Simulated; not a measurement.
Born–Oppenheimer molecular dynamics of C3H3ClF2Si (10 atoms, charge 0, multiplicity 1). It starts from a relaxed structure.

Theory: RKS PBE/STO-3G.

```
ensemble                      : NVE (velocity Verlet)
time step                     : 0.5 fs
steps asked                   : 400
starting velocities drawn for : 700 K
seed                          : 955679
```

Frames 2.5 fs apart, positions in Å.

Velocities at 20.0 fs (Å/ps):

```
C -7.10 -2.91 7.59
C -0.34 -5.94 -1.13
C -3.03 -1.54 -2.14
F 2.21 -0.23 -1.03
Si 5.53 1.27 -1.98
F 2.60 0.79 5.29
Cl -3.23 2.42 -2.33
H -15.24 -25.87 -1.86
H 25.00 7.83 -30.57
H -16.38 10.83 37.85
```

```xyz
10
Properties=species:S:1:pos:R:3 time_fs=20.0 energy_less_start_eV=0.259 T=450
C 0.303 -1.044 1.266
C -0.131 -0.234 0.066
C -0.221 -0.324 -1.327
F -0.471 -1.325 -2.210
Si -0.373 1.374 -0.703
F -1.690 2.277 -0.299
Cl 0.999 2.974 -1.262
H 0.411 -2.133 1.010
H -0.478 -0.983 2.041
H 1.264 -0.707 1.720
10
Properties=species:S:1:pos:R:3 time_fs=22.5 energy_less_start_eV=0.405 T=313
C 0.287 -1.056 1.282
C -0.128 -0.248 0.063
C -0.232 -0.328 -1.331
F -0.465 -1.326 -2.213
Si -0.359 1.378 -0.708
F -1.683 2.278 -0.286
Cl 0.990 2.980 -1.268
H 0.375 -2.167 1.013
H -0.453 -0.961 2.006
H 1.215 -0.680 1.800
10
Properties=species:S:1:pos:R:3 time_fs=25.0 energy_less_start_eV=0.291 T=420
C 0.278 -1.073 1.291
C -0.117 -0.260 0.058
C -0.247 -0.331 -1.331
F -0.457 -1.327 -2.217
Si -0.345 1.384 -0.713
F -1.677 2.279 -0.274
Cl 0.982 2.984 -1.273
H 0.350 -2.136 1.040
H -0.542 -0.939 2.076
H 1.156 -0.667 1.835
10
Properties=species:S:1:pos:R:3 time_fs=27.5 energy_less_start_eV=0.377 T=339
C 0.260 -1.087 1.303
C -0.100 -0.266 0.054
C -0.267 -0.332 -1.328
F -0.449 -1.330 -2.221
Si -0.333 1.391 -0.718
F -1.669 2.278 -0.262
Cl 0.974 2.988 -1.279
H 0.348 -2.132 1.078
H -0.613 -0.940 2.109
H 1.122 -0.668 1.834
10
Properties=species:S:1:pos:R:3 time_fs=30.0 energy_less_start_eV=0.196 T=511
C 0.227 -1.092 1.321
C -0.077 -0.269 0.050
C -0.289 -0.332 -1.321
F -0.440 -1.333 -2.227
Si -0.323 1.397 -0.722
F -1.661 2.275 -0.252
Cl 0.967 2.991 -1.284
H 0.367 -2.195 1.112
H -0.599 -0.973 2.046
H 1.129 -0.675 1.820
10
Properties=species:S:1:pos:R:3 time_fs=32.5 energy_less_start_eV=0.356 T=359
C 0.195 -1.097 1.334
C -0.052 -0.267 0.048
C -0.313 -0.332 -1.314
F -0.431 -1.336 -2.233
Si -0.315 1.403 -0.725
F -1.651 2.271 -0.242
Cl 0.960 2.995 -1.290
H 0.386 -2.217 1.152
H -0.605 -1.010 1.992
H 1.139 -0.696 1.799
10
Properties=species:S:1:pos:R:3 time_fs=35.0 energy_less_start_eV=0.311 T=400
C 0.176 -1.108 1.335
C -0.027 -0.262 0.048
C -0.335 -0.333 -1.306
F -0.423 -1.338 -2.238
Si -0.308 1.407 -0.725
F -1.641 2.265 -0.234
Cl 0.954 2.998 -1.295
H 0.386 -2.168 1.187
H -0.718 -1.027 2.035
H 1.115 -0.727 1.783
10
Properties=species:S:1:pos:R:3 time_fs=37.5 energy_less_start_eV=0.467 T=252
C 0.159 -1.114 1.333
C -0.004 -0.254 0.049
C -0.356 -0.335 -1.300
F -0.415 -1.339 -2.242
Si -0.304 1.408 -0.725
F -1.630 2.258 -0.226
Cl 0.950 3.001 -1.301
H 0.372 -2.158 1.187
H -0.785 -1.031 2.058
H 1.074 -0.744 1.806
10
Properties=species:S:1:pos:R:3 time_fs=40.0 energy_less_start_eV=0.329 T=382
C 0.135 -1.113 1.333
C 0.015 -0.246 0.051
C -0.372 -0.338 -1.295
F -0.408 -1.338 -2.244
Si -0.302 1.408 -0.723
F -1.620 2.250 -0.219
Cl 0.946 3.005 -1.307
H 0.346 -2.216 1.147
H -0.739 -1.030 2.000
H 1.037 -0.737 1.878
10
Properties=species:S:1:pos:R:3 time_fs=42.5 energy_less_start_eV=0.455 T=263
C 0.119 -1.114 1.327
C 0.028 -0.238 0.053
C -0.383 -0.342 -1.290
F -0.402 -1.335 -2.243
Si -0.301 1.405 -0.720
F -1.610 2.242 -0.212
Cl 0.944 3.008 -1.314
H 0.297 -2.225 1.097
H -0.714 -1.019 1.946
H 0.979 -0.736 1.960
10
Properties=species:S:1:pos:R:3 time_fs=45.0 energy_less_start_eV=0.366 T=347
C 0.121 -1.117 1.314
C 0.035 -0.229 0.054
C -0.387 -0.345 -1.285
F -0.398 -1.330 -2.240
Si -0.301 1.399 -0.716
F -1.602 2.235 -0.205
Cl 0.942 3.012 -1.320
H 0.237 -2.165 1.057
H -0.819 -0.996 1.954
H 0.902 -0.760 2.015
10
Properties=species:S:1:pos:R:3 time_fs=47.5 energy_less_start_eV=0.493 T=227
C 0.119 -1.113 1.303
C 0.038 -0.222 0.056
C -0.384 -0.347 -1.279
F -0.395 -1.325 -2.235
Si -0.302 1.392 -0.712
F -1.596 2.227 -0.198
Cl 0.942 3.016 -1.327
H 0.193 -2.148 1.017
H -0.902 -0.984 1.916
H 0.851 -0.800 2.051
```

Of the whole run (200 fs, mean temperature of the second half 380 K): The conserved energy stayed within 0.45 meV per atom of its start (net change 0.35 meV per atom), so the integration is sound. The temperature averaged 0.54 of the 700 K drawn at the start: a run that starts near a minimum puts about half its kinetic energy into the potential. A run of 0.2 ps of so small a system gives no equilibrium averages. Limits of this set-up: minimal basis.

Time of the run: 7.2 min on 1 CPU thread of a shared host.
